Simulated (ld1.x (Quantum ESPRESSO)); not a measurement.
# lawrencium TM: all-electron and pseudo phase curves

* Element: Lr
* Generator: ld1.x (Quantum ESPRESSO) 7.5
* Type: norm-conserving Troullier–Martins (Kleinman–Bylander form)
* Functional: LDA (PZ)
* Relativity: scalar-relativistic
* Frozen core: [Xe] 4f14 5d10
* Valence charge: 25
* Reference configuration: 5f14 6s2 6p6 6d0 7s1 7p0 (charge +2)
* Partial waves: 6s (bound): rc 1.75 bohr; 6p (bound): rc 1.90 bohr; 6d (bound, empty): rc 3.50 bohr; 5f (bound): rc 1.30 bohr
* Local potential: all-electron potential smoothed inside 1.90 bohr (lloc = -1)
* Core correction: none

Occupied shells without a wave of their own: 7s. They enter only through the test configuration that unscreens the potential.

The phase is arctan(r·u′/u) with u = r·R(r), unwrapped; energies in Ry, scanned from -8 to 5 Ry. A pole is an energy at which the radial function vanishes at the test radius. The pseudo phase is shifted by a multiple of π to meet the all-electron one at the reference energy, and phase errors are pseudo minus all-electron; the curves can meet again beyond the range given. Levels narrower than the energy grid can be missing from the lists of poles. n/a: not evaluated, since a narrow level or a reset projector energy made the automatic matching unsafe.

| channel | radius (bohr) | reference energy (Ry) | poles, all-electron | poles, pseudo | unbroken range about the reference energy with phases within 0.05 rad | phase error 1 Ry above the reference energy (rad) |
| --- | --- | --- | --- | --- | --- | --- |
| s | 3.80 | -6.47 | -0.88, 3.22 | -0.79, 3.53 | below -1.8 | +0.000 |
| p | 3.80 | -3.42 | 0.29, 4.88 | 0.28, 4.68 | n/a | n/a |
| d | 3.80 | -1.17 | -0.97, 2.10 | -0.97, 2.13 | the whole range | +0.003 |
| f | 3.80 | -2.09 | 1.05, 4.75 | 1.10 | below -0.1 | +0.001 |

The potential misses its own reference levels by up to 0.5 eV.

Phases in the d channel:

```csv
E (Ry),all-electron,pseudo
-8.00,1.472,1.472
-7.52,1.468,1.468
-7.04,1.464,1.464
-6.56,1.460,1.460
-6.08,1.454,1.454
-5.60,1.448,1.448
-5.12,1.442,1.442
-4.64,1.433,1.433
-4.16,1.423,1.423
-3.68,1.410,1.410
-3.20,1.393,1.393
-2.72,1.368,1.368
-2.24,1.326,1.327
-1.76,1.228,1.229
-1.28,-0.093,-0.093
-0.80,-1.683,-1.683
-0.32,-1.887,-1.885
0.16,-2.396,-2.379
0.64,-4.091,-4.068
1.12,-4.517,-4.510
1.60,-4.642,-4.638
2.08,-4.710,-4.706
2.56,-4.763,-4.759
3.04,-4.820,-4.815
3.52,-4.910,-4.901
4.00,-5.157,-5.138
4.48,-6.764,-6.770
4.96,-7.567,-7.583
```

The run behind this took 2.5 s on one thread (processor not recorded).
